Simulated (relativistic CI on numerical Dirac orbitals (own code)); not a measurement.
**Level scheme of No¹⁵⁺**

These numbers are calculated, not measured: Dirac-Coulomb-Breit CI, separate exchange-only KLI orbitals for each configuration, model QED, unscaled Slater integrals (own radial code, finite nucleus).

Configurations in the expansion (outside the closed core [Xe] 4f14 5d10): 5f7 6s2, 5f6 6s2 6p, 5f7 6s 6p, 5f8 6s, 5f6 6s2 7s. Double excitations out of closed p, d and f shells are left out; levels of such configurations are missing from the list, as are those of other unlisted configurations, and high levels can miss mixing partners.

| No. | Configuration | Term | J | E (eV) | % | Next component (%) | Landé g |
| --- | --- | --- | --- | --- | --- | --- | --- |
| 1 | 5f6(5D) 6p | 6F° | 1/2 | 0.0000 | 30 | 23 4D° | 0.247 |
| 2 | 5f6(5D) 6p | 6D° | 1/2 | 0.9137 | 33 | 22 4P° | 2.020 |
| 3 | 5f6(7F) 6p | 8G° | 3/2 | 1.4656 | 45 | 34 6F° | 1.007 |
| 4 | 5f6(7F) 6p | 8G° | 5/2 | 2.3682 | 47 | 19 6F° | 1.265 |
| 5 | 5f6(7F) 6p | 6D° | 3/2 | 2.6922 | 43 | 24 8F° | 1.853 |
| 6 | 5f6(7F) 6p | 8G° | 7/2 | 3.0987 | 40 | 16 6G° | 1.336 |
| 7 | 5f6(7F) 6p | 8G° | 9/2 | 3.7441 | 28 | 22 6G° | 1.358 |
| 8 | 5f6(7F) 6p | 6D° | 5/2 | 4.2062 | 33 | 22 8F° | 1.603 |
| 9 | 5f6(7F) 6p | 6G° | 11/2 | 4.2386 | 24 | 14 8G° | 1.339 |
| 10 | 5f6(7F) 6p | 8G° | 1/2 | 4.2844 | 36 | 25 4D° | -0.210 |
| 11 | 5f6(5G) 6p | 4H° | 13/2 | 4.4835 | 19 | 17 6G° | 1.150 |
| 12 | 5f6(7F) 6p | 6D° | 7/2 | 5.1270 | 22 | 18 8D° | 1.493 |
| 13 | 5f6(5G) 6p | 6F° | 11/2 | 5.5845 | 20 | 14 4G° | 1.255 |
| 14 | 5f6(7F) 6p | 8D° | 9/2 | 5.6585 | 24 | 22 6F° | 1.439 |
| 15 | 5f6(5D) 6p | 6F° | 3/2 | 5.7156 | 28 | 21 8G° | 0.955 |
| 16 | 5f6(5L) 6p | 6M° | 13/2 | 5.9055 | 23 | 21 4L° | 0.991 |
| 17 | 5f6(3F) 6p | 4G° | 5/2 | 6.2459 | 31 | 19 6H° | 0.764 |
| 18 | 5f6(5L) 6p | 4K° | 11/2 | 6.2655 | 19 | 16 8D° | 1.088 |
| 19 | 5f6(3G) 6p | 4H° | 7/2 | 6.5385 | 22 | 21 6I° | 0.841 |
| 20 | 5f6(7F) 6p | 6D° | 1/2 | 6.5957 | 28 | 22 8F° | 2.478 |
| 21 | 5f6(5D) 6p | 6F° | 3/2 | 6.7067 | 19 | 17 4D° | 1.065 |
| 22 | 5f6(5H) 6p | 6I° | 9/2 | 6.8339 | 16 | 16 4I° | 0.944 |
| 23 | 5f6(5D) 6p | 6F° | 5/2 | 7.0771 | 35 | 17 6G° | 1.129 |
| 24 | 5f6(5L) 6p | 6M° | 15/2 | 7.0822 | 30 | 17 4L° | 0.972 |
| 25 | 5f6(3I) 6p | 4K° | 11/2 | 7.1199 | 20 | 13 4I° | 0.991 |
| 26 | 5f6(5G) 6p | 6H° | 7/2 | 7.6331 | 16 | 15 6G° | 1.055 |
| 27 | 5f6(3F) 6p | 4G° | 5/2 | 7.6987 | 19 | 16 6H° | 0.980 |
| 28 | 5f6(5L) 6p | 4K° | 13/2 | 7.7716 | 18 | 13 6L° | 1.080 |
| 29 | 5f6(5G) 6p | 6H° | 9/2 | 7.7969 | 15 | 14 4H° | 1.033 |
| 30 | 5f6(5L) 6p | 6M° | 17/2 | 7.9187 | 24 | 19 6L° | 1.033 |
| 31 | 5f6 6s2 6p | 4G° | 7/2 | 8.0115 | 12 | 11 4F° | 1.120 |
| 32 | 5f6(5I) 6p | 6I° | 13/2 | 8.1378 | 13 | 13 6K° | 1.036 |
| 33 | 5f6(5K) 6p | 6L° | 11/2 | 8.2116 | 20 | 16 4K° | 1.029 |
| 34 | 5f6(5D) 6p | 6D° | 3/2 | 8.2431 | 29 | 16 4P° | 1.542 |
| 35 | 5f6(5L) 6p | 4M° | 21/2 | 8.2674 | 26 | 20 2N° | 1.064 |
| 36 | 5f6(5L) 6p | 4M° | 19/2 | 8.3270 | 24 | 18 6L° | 1.084 |
| 37 | 5f6(5G) 6p | 6H° | 5/2 | 8.3610 | 21 | 15 4F° | 0.986 |
| 38 | 5f6 6s2 6p | 4I° | 9/2 | 8.4020 | 13 | 13 4H° | 1.056 |
| 39 | 5f6(5G) 6p | 4F° | 3/2 | 8.5804 | 23 | 14 6G° | 1.109 |
| 40 | 5f6(5G) 6p | 6H° | 7/2 | 8.6518 | 14 | 10 4F° | 1.108 |
| 41 | 5f6 6s2 6p | 4G° | 11/2 | 8.7029 | 15 | 13 4K° | 1.061 |
| 42 | 5f6 6s2 6p | 4K° | 15/2 | 8.8205 | 20 | 20 4I° | 1.121 |
| 43 | 5f6(3H) 6p | 4I° | 9/2 | 8.8238 | 23 | 12 6I° | 0.932 |
| 44 | 5f6(5I) 6p | 6K° | 11/2 | 8.9209 | 15 | 14 4I° | 1.034 |
| 45 | 5f6(5D) 6p | 6F° | 1/2 | 8.9431 | 32 | 30 4D° | 0.321 |
| 46 | 5f6 6s2 6p | 4H° | 7/2 | 9.0057 | 13 | 11 6G° | 1.147 |
| 47 | 5f6(3G) 6p | 4H° | 9/2 | 9.0610 | 21 | 10 6H° | 1.020 |
| 48 | 5f6(5H) 6p | 4G° | 5/2 | 9.2113 | 18 | 16 6H° | 1.069 |
| 49 | 5f6(5G) 6p | 4F° | 5/2 | 9.2527 | 14 | 12 6D° | 1.182 |
| 50 | 5f6(3K) 6p | 4L° | 15/2 | 9.2687 | 22 | 14 6K° | 1.041 |
| 51 | 5f6 6s2 6p | 4G° | 7/2 | 9.2799 | 14 | 11 6H° | 1.126 |
| 52 | 5f6(1L) 6p | 2M° | 17/2 | 9.3265 | 17 | 16 2L° | 1.055 |
| 53 | 5f6(5K) 6p | 6L° | 13/2 | 9.3911 | 18 | 13 4K° | 1.044 |
| 54 | 5f6(5G) 6p | 4G° | 9/2 | 9.4358 | 20 | 12 6H° | 1.162 |
| 55 | 5f6(5F) 6p | 6G° | 3/2 | 9.5098 | 31 | 21 4F° | 0.871 |
| 56 | 5f6(5H) 6p | 6I° | 11/2 | 9.5326 | 14 | 14 6L° | 1.015 |
| 57 | 5f6(5G) 6p | 6H° | 5/2 | 9.6760 | 32 | 16 4G° | 0.821 |
| 58 | 5f6(5H) 6p | 4G° | 7/2 | 9.7044 | 21 | 15 6H° | 1.106 |
| 59 | 5f6(1I) 6p | 2K° | 13/2 | 9.7355 | 17 | 16 4I° | 1.034 |
| 60 | 5f7 6s2 | 8S° | 7/2 | 9.7368 | 18 | 14 5f6 6s2 6p 4F° | 1.301 |
| 61 | 5f6(5L) 6p | 4K° | 13/2 | 9.8698 | 13 | 12 6G° | 1.101 |
| 62 | 5f6(3M) 6p | 4L° | 19/2 | 9.9045 | 24 | 18 2M° | 1.074 |
| 63 | 5f6(3H) 6p | 4H° | 11/2 | 9.9787 | 15 | 13 4G° | 1.134 |
| 64 | 5f6(5K) 6p | 4I° | 9/2 | 9.9876 | 21 | 10 2H° | 0.992 |
| 65 | 5f6(3K) 6p | 4I° | 15/2 | 10.0303 | 18 | 14 2K° | 1.066 |
| 66 | 5f6(5G) 6p | 4F° | 5/2 | 10.1291 | 16 | 15 6G° | 1.213 |
| 67 | 5f6(5D) 6p | 6F° | 1/2 | 10.1678 | 34 | 29 4D° | 0.613 |
| 68 | 5f6(5I) 6p | 4K° | 17/2 | 10.1695 | 21 | 15 6K° | 1.104 |
| 69 | 5f6(3G) 6p | 4H° | 9/2 | 10.1764 | 18 | 14 2G° | 1.065 |
| 70 | 5f6(5H) 6p | 6I° | 7/2 | 10.2697 | 19 | 13 4H° | 1.068 |

Energies count from the lowest computed level; ° marks odd parity. Percentages are summed over parent terms; the parents shown are those of the largest component, closed shells are left out there.

The mean weight of the leading LS term, summed over parents, in these 70 levels is 23 %, and that of the leading jj configuration (from the same eigenvectors) 56 %, so jj coupling describes them better and the LS labels are nominal.

At this charge transitions that keep the count of f electrons are usually good to a few per cent. Terms inside the open d or f shell come out 10 to 20 % too wide with unscaled integrals. Levels and lines within the n = 5 or 6 shells can be off by up to 10 % or somewhat more, and those that change n by about 2 %, since core polarisation is missing. Levels that differ in their count of f electrons can be misplaced by several ten thousand cm⁻¹, since the correlation energy of f electrons is missing or only estimated; rates across such gaps can be off by orders of magnitude. The computed lowest level isn't the tabulated ground level, which NIST ASD gives as 5f7 °; for such ions that label comes from theory and may be the wrong one.

LS names give the leading component of a level, which can be under half, so a name can repeat, a term be missing and a line seem to break the LS rules.

Cost: the run behind this took 17 s of wall time on one thread of Intel Xeon Platinum 8488C (Sapphire Rapids). The host was shared with other jobs, which can slow a run.
